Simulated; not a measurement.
Q: The curium ion Cm2+, 94 electrons, occupied as [Rn] 5f7.5 7s0.5 (fractional occupations, a model configuration). Method: scalar-relativistic Kohn-Sham, LDA (Slater exchange, Perdew-Wang correlation), spin-polarised, spherical densities, point nucleus; open shells are filled with parallel spins first (spin-orbit coupling, left out, can overturn this in heavy ions); computed with a radial shooting solver on a logarithmic mesh with Libxc functionals. Some entries of the table are withheld. Estimate them.

orbital  occ.  eigenvalue (hartree)  <r^2> (bohr^2)  <1/r> (bohr^-1)
1s up       1             -4737.104       0.0002311            133.3
1s down     1             -4737.104       0.0002311            133.3
2s up       1             -900.9150        0.003434            31.40
2s down     1             -900.9133        0.003434            31.40
2p up       3             -736.1589        0.003150            25.51
2p down     3             -736.1573        0.003150            25.51
3s up       1             -230.9855         0.02202            11.52
3s down     1             -230.9586         0.02202            11.52
3p up       3             -185.7643         0.02406            9.875
3p down     3             -185.7363         0.02406            9.876
3d up       5             -149.2720         0.02011            9.116
3d down     5             -149.2493         0.02010            9.117
4s up       1             -60.71004          0.1007            5.040
4s down     1             -60.68993          0.1007            5.039
4p up       3             -45.97625          0.1191            4.374
4p down     3             -45.95760          0.1191            4.374
4d up       5             -32.11263          0.1293            3.950
4d down     5             -32.09212          0.1292            3.951
4f up       7             -17.73350          0.1251            3.612
4f down     7             -17.70493          0.1250            3.613
5s up       1             -14.23079          0.4201            2.307
5s down     1             -14.14243          0.4184            2.314
5p up       3              -9.57518          0.5394            1.973
5p down     3              -9.46453          0.5368            1.980
5d up       5              -4.94467          0.7389            1.647
5d down     5              -4.81506          0.7358            1.653
6s up       1                   (1)             (2)              (3)
6s down     1                   (4)             (5)              (6)
6p up       3              -1.48632           3.146           0.7731
6p down     3              -1.39347           3.252           0.7583
5f up       7              -0.77216           1.841            1.087
5f down   0.5              -0.64560           1.994            1.066
7s up     0.5              -0.60742           11.90           0.3840
7s down     0              -0.56994           12.49           0.3753

A: 
(1) 6s up eigenvalue (hartree): -2.59609
(2) 6s up <r^2> (bohr^2): 2.016
(3) 6s up <1/r> (bohr^-1): 0.9861
(4) 6s down eigenvalue (hartree): -2.47387
(5) 6s down <r^2> (bohr^2): 2.052
(6) 6s down <1/r> (bohr^-1): 0.9761

The calculation behind this needed 0.43 s of wall time on one thread (processor not recorded).
